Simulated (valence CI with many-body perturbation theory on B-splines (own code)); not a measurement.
Th85+: key properties

Level of theory: configuration interaction combined with many-body perturbation theory (CI+MBPT): three valence electrons over a frozen Dirac-Fock core [He], radial functions for each j: 11 s, 11 p, 10 d, 8 f, 5 g, 2 h, with the one-electron correlation potential Σ1 (screened to all orders), the two-electron term Σ2, the three-electron term Σ3, Breit, model QED; selected single and double excitations, second order for the rest, scaled by the run's own slope (own B-spline code, finite nucleus).

No measured spectrum was set against this ion. As an estimate, large intervals hold to a few tenths of a per cent, small ones and those within an open d or f shell to about a per cent.

Levels are named by their leading jj configuration (3d3/2^4 stands for four electrons in 3d with j = 3/2), which in mixed levels can hold well under half, so a name can repeat and another be missing.

Rates and lifetimes use the calculated energies. Strong lines usually hold to 10 to 20 %, long lifetimes can be off by a factor of two.

Q: What is the ground level?

A: (2s^2 2p1/2) J=1/2, composition 100 % 2s2.2p 2P°, g = 0.585.

Q: How well does LS coupling describe the low levels?

A: Among the lowest 20 levels the leading LS term, summed over configurations, holds 76 % on average. For single configurations the figures are 75 % in LS and 100 % in jj coupling. Terms mix most in the J = 1/2 level at 388 eV, where the leading one holds 47 %.

Q: Where does the other parity begin?

A: At (2s 2p1/2^2) J=1/2, 388 eV.

Q: What is the ionisation energy?

A: 29961 eV; NIST lists 29970 ± 220 eV (theoretical).

Q: Name the longest-lived excited levels whose lifetime is computed, and their main decay.

A: (2s 2p1/2 2p3/2) J=5/2 at 3990 eV lives 56.8 ps, mostly by E1 to (2s^2 2p3/2) J=3/2; (2s 2p1/2^2) J=1/2 at 388 eV lives 22.4 ps, mostly by E1 to (2s^2 2p1/2) J=1/2.

Time and hardware: the calculation behind this took 94 s (wall time) on one thread of Arm Neoverse V1. The host was shared with other jobs.
